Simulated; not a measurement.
## Pulling the pair apart

The pair of Li⁺ (SMILES [Li+], atom 1) and C2H7N (SMILES CNC, atoms 2–11), both closed shells, in one local arrangement (a lower one may exist), relaxed at PBE0-D4/def2-TZVP:

| atom | x (Å) | y (Å) | z (Å) |
| --- | --- | --- | --- |
| Li1 | 0.0030 | 2.0798 | -0.9994 |
| C2 | 1.0669 | -0.4806 | -0.4278 |
| N3 | 0.1617 | 0.5256 | 0.1600 |
| C4 | -1.1634 | -0.0593 | 0.4419 |
| H5 | 2.0666 | -0.0617 | -0.5530 |
| H6 | 0.6893 | -0.7894 | -1.4049 |
| H7 | 1.1416 | -1.3733 | 0.1995 |
| H8 | 0.5617 | 0.7919 | 1.0567 |
| H9 | -1.6449 | -0.3485 | -0.4946 |
| H10 | -1.7960 | 0.6680 | 0.9532 |
| H11 | -1.0865 | -0.9524 | 1.0684 |

C2H7N is shifted rigidly along the line between the mean atom positions of the two fragments (negative: closer). Counterpoise interaction energies in kJ/mol. Basis: def2-TZVPPD; cores frozen in the correlated methods. The outer core shell of Li, Na, Mg and K is correlated. B3LYP uses VWN-RPA correlation.

```tsv
shift (Å)	HF	PBE-D4	B3LYP-D4
-0.19	-162.4	-164.1	-168.4
-0.10	-173.5	-174.7	-178.7
0.00	-177.0	-178.2	-181.8
0.10	-175.3	-176.9	-180.1
0.23	-167.6	-170.3	-173.0
0.49	-145.6	-152.3	-155.4
0.97	-101.9	-114.1	-117.7
1.95	-49.1	-55.4	-55.8
```

(1) What does CCSD(T) give at these shifts? (To be estimated.)

T1 diagnostic: at most 0.010.

## Answers

(1) Computed: -156.0, -167.9, -172.4, -171.7, -165.4, -145.7, -104.0, -50.4 kJ/mol. For zero shift, CCSD(T) at an estimated basis limit (MP2 extrapolated from triple and quadruple zeta, plus CCSD(T) − MP2 in triple zeta) gives -176.0 kJ/mol. These are counterpoise interaction energies, counted from the two frozen fragments.

For scale, one of the runs: CCSD(T)/def2-TZVPPD, 252 basis functions, launched by `dft run in.yaml --threads 4 --pin off --events-out ev --progress --plain --max-ram 9574MiB`. Time: 92 s of wall clock on 4 CPU threads of an Arm Neoverse V1; the host was shared. Peak host memory: 5.8 GiB.
